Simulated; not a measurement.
All-electron atom: Md2.375+ in [Rn] 5f(5/2: 6, 7/2: 6.625) (fractional occupations, a model configuration). Calculated with a radial shooting solver on a logarithmic mesh with Libxc functionals: Dirac Kohn-Sham, LDA (Slater exchange, Perdew-Wang correlation), spin-unpolarised, spherical densities, finite nucleus; Fermi nuclear charge, rms radius 5.89 fm (estimated from 0.836 A^(1/3) + 0.57 fm).

Unscreened Slater integrals over Kohn-Sham orbitals (eV). Large and small components are both included.

F0(5f7/2,5f7/2): 23.011
F2(5f7/2,5f7/2): 11.276
F4(5f7/2,5f7/2): 7.3282
F6(5f7/2,5f7/2): 5.3705
F0(5f7/2,5f5/2): 23.397
F2(5f7/2,5f5/2): 11.481
F4(5f7/2,5f5/2): 7.4683
G2(5f7/2,5f5/2): 11.460
G4(5f7/2,5f5/2): 7.4575
G6(5f7/2,5f5/2): 5.4686
F0(5f7/2,6p3/2): 17.261
F2(5f7/2,6p3/2): 7.2209
G2(5f7/2,6p3/2): 4.4661
G4(5f7/2,6p3/2): 3.3077
F0(5f7/2,6p1/2): 19.677
G4(5f7/2,6p1/2): 4.8050
F0(5f5/2,5f5/2): 23.800
F2(5f5/2,5f5/2): 11.707
F4(5f5/2,5f5/2): 7.6259
F0(5f5/2,6p3/2): 17.408
F2(5f5/2,6p3/2): 7.1311
G2(5f5/2,6p3/2): 4.2272
G4(5f5/2,6p3/2): 3.1589
F0(5f5/2,6p1/2): 19.897
G2(5f5/2,6p1/2): 6.4503
F0(6p3/2,6p3/2): 15.000
F2(6p3/2,6p3/2): 8.1854
F0(6p3/2,6p1/2): 16.229
G2(6p3/2,6p1/2): 8.0185
F0(6p1/2,6p1/2): 17.982

Cost: the calculation behind this took 0.25 s (wall time) on one thread (processor not recorded).
